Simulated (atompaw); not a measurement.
**How hard is this Ac PAW (atompaw) potential?**

```json
{
  "Element": "actinium",
  "Generator": "atompaw 4.2.0.5",
  "Type": "PAW",
  "Functional": "PBE",
  "Relativity": "scalar-relativistic",
  "Frozen core": "[Xe] 4f14 5d10 6s2",
  "Valence charge": "9",
  "Reference configuration": "6p6 6d1 7s2 7p0",
  "Partial waves": "7s (bound): rc 3.00 bohr; 7s channel at 2.35 Ry: rc 3.00 bohr; 6p (bound): rc 2.30 bohr; 7p (bound, empty): rc 3.00 bohr; 6d (bound): rc 3.00 bohr; 6d channel at 4.3 Ry: rc 3.00 bohr; 5f channel at -0.1 Ry: rc 3.00 bohr; 5f channel at 2.25 Ry: rc 3.00 bohr",
  "Local potential": "vpsmatchnc scheme with l = 4 at 0 Ry, radius 2.10 bohr",
  "Core correction": "smooth core density matched at 1.80 bohr",
  "Augmentation charge": "gaussian compensation charge, radius 2.70 bohr; PAW radius 3.00 bohr; waves and projectors: custom polynom vanderbiltortho"
}
```

The pseudo-atom Hamiltonian at the reference potential is diagonalised in spherical Bessel functions j_l(qr) that vanish at 20 bohr, with q² up to the cutoff. All-electron valence levels (Ry): 7s -0.2900, 6p -1.4789, 7p -0.0870, 6d -0.1655.

Q: How do the lowest levels (Ry) of each channel move with the cutoff, and are there ghosts?

A:

```
cutoff (Ry)     s #1     s #2     s #3     p #1     p #2     p #3    p #4     d #1    d #2    f #1  Σ f·Δε (mRy)
          8  -3.7667  -0.2898  -0.0014  -1.4723  -0.0868   0.0489  0.1867  -0.1651  0.0451  0.0847          40.7
         10  -3.7775  -0.2899  -0.0015  -1.4782  -0.0869   0.0489  0.1866  -0.1654  0.0451  0.0176           4.5
         12  -3.7869  -0.2899  -0.0015  -1.4787  -0.0869   0.0489  0.1866  -0.1654  0.0451  0.0056           1.6
         15  -3.7999  -0.2899  -0.0015  -1.4787  -0.0870   0.0489  0.1866  -0.1655  0.0451  0.0050           1.0
         18  -3.8352  -0.2900  -0.0015  -1.4788  -0.0870   0.0489  0.1866  -0.1655  0.0450  0.0039           0.4
         21  -3.8853  -0.9270  -0.2899  -1.4789  -0.0870   0.0489  0.1866  -0.1655  0.0450  0.0029           0.1
         25  -4.0230  -2.4616  -0.2899  -1.4789  -0.0870   0.0381  0.0500  -0.1655  0.0450  0.0025           0.1
        400  -8.8203  -3.7244  -0.2900  -3.3829  -1.4789  -0.0870  0.0489  -0.1655  0.0450  0.0024           0.0
```

Result: ghost states, extra bound levels that the all-electron valence spectrum of the same l lacks: s at -120.0 eV, s at -50.7 eV, p at -46.0 eV (a true bound ghost makes a file unfit for plane-wave use); 10 mRy is reached at 10 Ry and 1 mRy at 18 Ry.

The atompaw run behind this took 23 s of wall time on one thread (processor not recorded).
